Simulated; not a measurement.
Consider the ligand exchange at the Si–C bond: `CC[SiH](C)F` + HBr → `CC[SiH](F)Br` + CH₄.

Gas-phase electronic energies from the program, PBE0-D4/def2-TZVP geometries. CCSD(T)/CBS adds triple-zeta CCSD(T) − MP2 to the extrapolated MP2 energy (def2 sets, frozen cores). This one scheme is used for every species. Functionals use def2-TZVPP. For Br outer-core shells are correlated without core-valence functions, which leaves a few kJ/mol of doubt a bond. Scalar relativity is left out up to krypton. One conformer a species, not always the lowest.

`CC[SiH](C)F`:

Z-matrix (Å, degrees):
```
C
C 1 1.527
H 1 1.093 2 111.3
H 1 1.093 2 111.6 3 120.1
H 1 1.093 2 111.6 3 -119.9
Si 2 1.864 1 114.4 3 58.5
H 2 1.096 1 110.4 3 -63.1
H 2 1.097 1 110.6 3 -179.6
F 6 1.610 2 108.0 1 -61.1
C 6 1.858 2 113.1 1 58.2
H 6 1.489 2 110.3 1 -177.3
H 10 1.093 6 111.3 2 -58.6
H 10 1.094 6 110.5 2 61.5
H 10 1.092 6 110.8 2 -178.9
```

HBr:

```xyz
2

Br    0.259   -0.516   -0.414
H    -0.259    0.516    0.414
```

`CC[SiH](F)Br`:

Cartesian coordinates in Å:
```
C -0.597 -1.077 -0.813
C -0.510 0.360 -0.300
Si 0.903 0.627 0.866
F 0.737 -0.331 2.132
Br 0.920 2.715 1.598
H -1.433 -1.196 -1.505
H -0.741 -1.785 0.006
H 0.312 -1.370 -1.346
H -0.390 1.067 -1.128
H -1.431 0.649 0.216
H 2.230 0.342 0.276
```

CH₄:

```xyz
5

C     0.000    0.000    0.000
H     0.713   -0.295   -0.769
H    -0.803   -0.734    0.051
H    -0.416    0.977   -0.246
H     0.506    0.053    0.963
```

Problem. Is it downhill or uphill in electronic energy at CCSD(T)/CBS, and by how much? (Estimate.)

Solution. Computed: Downhill: ΔE = -105.9 kJ/mol.

Problem. What do these levels give: PBE-D4, ωB97M-V, HF/def2-TZVPP, SCS-MP2/def2-TZVPP, MP2/def2-QZVPP, SCS-MP2/def2-QZVPP? (An estimate is asked.)

Solution. The calculation gave: PBE-D4 -103.4, ωB97M-V -104.0, HF/def2-TZVPP -111.1, SCS-MP2/def2-TZVPP -105.9, MP2/def2-QZVPP -110.3, SCS-MP2/def2-QZVPP -108.2 kJ/mol.

Largest T1 diagnostic among the species: 0.010.

In def2-TZVPP, CCSD(T) changes the Hartree–Fock value by +9.8 kJ/mol (the triples alone add −0.1 kJ/mol) and MP2 changes it by +3.3 kJ/mol.

Wall times of runs on species here (2 to 14 atoms): PBE-D4/def2-TZVPP single point (4 runs), 0.3 to 5.5 s each on 2 to 4 threads; wB97M-V/def2-TZVPP single point (4 runs), 0.9 to 22 s each on 2 to 4 threads; PBE0-D4/def2-TZVP relaxation (4 runs), 0.85 to 20 s each on 2 to 4 threads, plus one NVIDIA H100 GPU for one of the runs; MP2/def2-QZVPP single point (2 runs), 10 to 12 s each on 2 to 4 threads, plus one NVIDIA H100 GPU for one of the runs. They ran on AMD EPYC 7R13 or AMD EPYC 9R45 (where recorded). Some hosts and some GPUs were shared, and the program was a development build.
